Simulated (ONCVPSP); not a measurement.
**Cutoff test, chromium (Cr), ONCV**

```
Element                 : Cr (Z = 24)
Generator               : ONCVPSP 4.0.1
Type                    : optimised norm-conserving Vanderbilt (ONCV)
Functional              : LDA (Perdew-Zunger)
Relativity              : scalar-relativistic
Frozen core             : [Ar]
Valence charge          : 6
Reference configuration : 3d5 4p1
Partial waves           : s scattering state at 0.08 Ha: rc 2.75 bohr, ncon 3, nbas 6, qcut 2.6 1/bohr, 2 projectors, debl 1.5 Ha; 4p: rc 2.85 bohr, ncon 4, nbas 7, qcut 2.7 1/bohr, 2 projectors, debl 2.1 Ha; 3d: rc 1.30 bohr, ncon 4, nbas 9, qcut 13.9 1/bohr, 2 projectors, debl 2 Ha
Local potential         : polynomial inside 0.90 bohr (lpopt 5, dvloc0 0 Ha)
Core correction         : none
```

In the s channel the program set the typed energies aside and used 0.050, 1.550 Ha.

Task: For each optimised wave give the share of its norm inside rc, the residual kinetic energy above qcut (Ha) and the cutoffs (Ha) for errors of 10, 1, 0.1 and 0.01 mHa per electron.

Result:

```csv
wave,norm inside rc,residual KE,10 mHa,1 mHa,0.1 mHa,0.01 mHa
s projector 1,0.114,1.7e-04,1.1,2.5,4.4,12.3
s projector 2,0.169,3.1e-02,4.1,10.8,16.7,23.7
4p,0.156,7.3e-05,0.5,1.1,3.5,9.1
p projector 2,0.213,4.9e-02,5.3,10.0,20.2,23.1
3d,0.539,9.8e-07,49.6,61.7,72.2,80.4
d projector 2,0.077,4.2e-08,47.2,61.0,72.6,81.2
```

The occupied waves need 62 Ha and 72 Ha for 1 and 0.1 mHa. Note: ghosts flagged at negative energy: s at -108.4 eV (a further GHOST(-) flag falls on a real empty level of the atom); GHOST(+) flagged for p at 19.5 eV. A true bound ghost makes a file unfit for plane-wave use. 1 of 4 tests not solved or not reliable.

Cost: the ONCVPSP run behind this took 4.5 s on one thread (processor not recorded).
